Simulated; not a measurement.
Species: the hafnium ion Hf4+. Configuration: [Xe] 4f14 (the NIST ground configuration). Calculated with a radial shooting solver on a logarithmic mesh with Libxc functionals: scalar-relativistic Kohn-Sham, PBE, spin-polarised, spherical densities, finite nucleus; Fermi nuclear charge, rms radius 5.347 fm.

Normalised radial functions P(r) = r R(r), r in bohr:

r              5s       5p       5d
0.001432   0.0771   0.0028   0.0000
0.00191    0.0947   0.0045   0.0000
0.002548   0.1146   0.0072   0.0001
0.003398   0.1360   0.0117   0.0001
0.004532   0.1568   0.0187   0.0003
0.006044   0.1737   0.0298   0.0006
0.007997   0.1810   0.0461   0.0012
0.01067    0.1714   0.0708   0.0027
0.01423    0.1348   0.1052   0.0056
0.01898    0.0631   0.1493   0.0115
0.02531   -0.0443   0.1981   0.0230
0.03376   -0.1697   0.2374   0.0438
0.04502   -0.2673   0.2405   0.0786
0.06005   -0.2667   0.1729   0.1296
0.08009   -0.1103   0.0145   0.1902
0.1068     0.1702  -0.1988   0.2357
0.1425     0.3934  -0.3440   0.2207
0.19       0.3073  -0.2590   0.1005
0.2534    -0.1347   0.0895  -0.1155
0.338     -0.5603   0.4572  -0.3191
0.4508    -0.4535   0.4597  -0.3476
0.6013     0.2235  -0.0190  -0.1224
0.7956     0.9051  -0.6388   0.2558
1.061      1.1135  -1.0014   0.6271
1.415      0.8113  -0.9124   0.8149
1.888      0.3737  -0.5497   0.7529
2.518      0.1042  -0.2161   0.5117
3.358      0.0156  -0.0502   0.2389
4.479      0.0010  -0.0058   0.0680
5.974      0.0000  -0.0003   0.0103

5s: eigenvalue -107.84 eV, 4 radial nodes at r = 0.0227, 0.0904, 0.235, 0.554 bohr, <r> = 1.12 bohr, 90 % of the charge inside 1.61 bohr. 5p: eigenvalue -75.708 eV, 3 radial nodes at r = 0.0818, 0.238, 0.596 bohr, <r> = 1.30 bohr, 90 % of the charge inside 1.90 bohr. 5d (empty): eigenvalue -38.766 eV, 2 radial nodes at r = 0.219, 0.663 bohr, <r> = 1.81 bohr, 90 % of the charge inside 2.71 bohr.

Cost: the run behind this took 0.28 s of wall time on one thread of Arm Neoverse V2. The host was shared with other jobs.
